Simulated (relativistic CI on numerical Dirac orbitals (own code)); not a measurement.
**Slater and spin-orbit integrals, Fl⁶⁴⁺**

Computed by Dirac-Coulomb-Breit CI, KLI orbitals optimised for each configuration, model QED, unscaled Slater integrals (own radial code, finite nucleus).

Slater integrals F^k, G^k are unscaled and averaged over j, outside the closed core [Ar] 3d10; ζ comes from projecting the Hamiltonian with its Breit term on Σ l·s of the shell.

- 4s2 4p6 4d10 4f4: F^2(4f,4f) = 488120, F^4(4f,4f) = 321130, F^6(4f,4f) = 235850, ζ(4f) = 112390 cm⁻¹; <r>(4f) = 0.2195, <r^2>(4f) = 0.05448 (bohr units).
- 4s2 4p6 4d10 4f3 5s: F^2(4f,4f) = 490360, F^4(4f,4f) = 322680, F^6(4f,4f) = 237010, ζ(4f) = 113620, G^3(4f,5s) = 68632 cm⁻¹; <r>(4f) = 0.2186, <r^2>(4f) = 0.05405, <r>(5s) = 0.3763, <r^2>(5s) = 0.1587 (bohr units).
- 4s2 4p5 4d10 4f5: ζ(4p) = 5.0397e+06, F^2(4f,4f) = 487600, F^4(4f,4f) = 320770, F^6(4f,4f) = 235570, F^2(4p,4f) = 432110, G^2(4p,4f) = 336040, G^4(4p,4f) = 247920, ζ(4f) = 111590 cm⁻¹; <r>(4p) = 0.2328, <r^2>(4p) = 0.06204, <r>(4f) = 0.2197, <r^2>(4f) = 0.05458 (bohr units).

Averages of the first 10 configurations, taken without configuration mixing, which lowers the lowest level and can move excited configurations by several eV; other configurations of the list can lie among them:

| Configuration | Parity | States | Average energy above the lowest level (eV) |
| --- | --- | --- | --- |
| 4s2 4p6 4d10 4f4 | even | 1001 | 124.1 |
| 4s2 4p6 4d10 4f3 5s | odd | 728 | 848.7 |
| 4s2 4p5 4d10 4f5 | even | 12012 | 1438.1 |
| 4s2 4p6 4d10 4f2 5s2 | even | 91 | 1593.5 |
| 4s 4p6 4d10 4f5 | odd | 4004 | 2312.4 |
| 4s2 4p6 4d10 4f2 5s 5p | odd | 1092 | 1963.2 |
| 4s2 4p6 4d10 4f3 5d | odd | 3640 | 1566.7 |
| 4s2 4p6 4d9 4f3 5s2 | odd | 3640 | 2110.4 |
| 4s2 4p6 4d10 4f2 5p2 | even | 1365 | 2343.7 |
| 4s2 4p6 4d10 4f3 6s | odd | 728 | 2126.2 |

The calculation behind this took 1.8 s (wall time) on one thread (processor not recorded).
